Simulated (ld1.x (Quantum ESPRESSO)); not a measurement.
## astatine, TM: configuration errors across variants

astatine, norm-conserving Troullier–Martins (Kleinman–Bylander form), made with ld1.x (Quantum ESPRESSO) 7.5 (PBE, scalar-relativistic). Core [Xe] 4f14 5d10, reference 6s1.75 6p5.25. Waves: 6p (bound): rc 1.95 bohr; 6s (bound): rc 1.75 bohr. Local part: the s channel. Core correction: none.

All-electron excitation energies from the reference (eV): (1) 6s2 6p5 -3.186; (2) 6s2 6p4 7.298; (3) 6s2 6p3 26.000; (4) 6s1 6p5 20.837; (5) 6s2 6p2 53.627; (6) 6s2 6p5.3 -4.862; (7) 6s2 6p1 90.742.

5 further variants failed, have other tests or another functional or relativity, and are left out.

Errors AE − PS in meV (a dash: test not solved or not reliable):

```tsv
change	(1)	(2)	(3)	(4)	(5)	(6)	(7)	bound ghosts
base	+1.0	-5.6	-25	-2.0	-64	+1.8	-107	none
core correction a·sin(br)/r model core inside 1.44 bohr	-0.7	-6.5	-31	-28	-104	-0.2	-274	none
all radii scaled by about 1.21 (s 2.10, p 2.36 bohr)	+0.8	-5.5	-23	-4.6	-56	+1.6	-87	none
core correction a·sin(br)/r model core inside 2.14 bohr	+0.1	-9.0	-47	-19	-150	+0.7	-361	none
```

Problem. Give the same row for: wave 6p (bound): rc 1.95 bohr becomes 6p (bound): rc 1.70 bohr.

Solution. +2.5, -2.3, -18, +10.0, -52, +3.0, -90; bound ghosts: none.

Run times: 5 timed runs behind this took 1.6 to 2.4 s of wall time each (median 1.7 s), on one thread (processor not recorded).
